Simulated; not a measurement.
Results of a calculation; reference values are marked as such.
Valence configurations of neutral roentgenium (all share [Rn]). Level of theory: scalar-relativistic Kohn-Sham, PBE, spin-unpolarised, spherical densities, finite nucleus; Fermi nuclear charge, rms radius 6.05 fm (estimated from 0.836 A^(1/3) + 0.57 fm) (a radial shooting solver on a logarithmic mesh with Libxc functionals). Energies are relative to 5f14 6d10 7s1; eigenvalues in eV.

valence,E (eV),e(5f),e(6d),e(7p),e(7s)
5f14 6d9.5 7s1.5,-0.920,-63.943,-6.851,-,-8.590
5f14 6d10 7s1,0.000,-63.126,-6.366,-,-8.320
5f14 6d10 7s0.5 7p0.5,3.852,-64.480,-7.638,-1.452,-9.383
5f14 6d9 7s1 7p1,6.616,-67.386,-9.736,-2.055,-10.812
5f14 6d10 7p1,7.919,-65.673,-8.734,-1.940,-
5f14 6d8 7s1 7p2,15.327,-71.457,-12.771,-3.045,-12.902
5f14 6d9 7p2,15.710,-69.590,-11.689,-2.914,-
5f14 6d7 7s1 7p3,26.059,-75.510,-15.679,-3.948,-14.814
5f13 6d10 7s2,58.470,-71.013,-8.205,-,-9.002
5f13 6d10 7p2,76.353,-75.949,-12.718,-2.917,-

A standard periodic table (an extrapolation for this element) lists [Rn] 5f14 6d10 7s1 as the ground configuration; this level of theory puts 5f14 6d9.5 7s1.5 lower, by 0.920 eV. The energies are those of spherical spin-averaged densities, not of single terms.

Timing: 10 timed runs behind this took 0.21 to 0.22 s of wall time each (median 0.21 s), on one thread (processor not recorded).
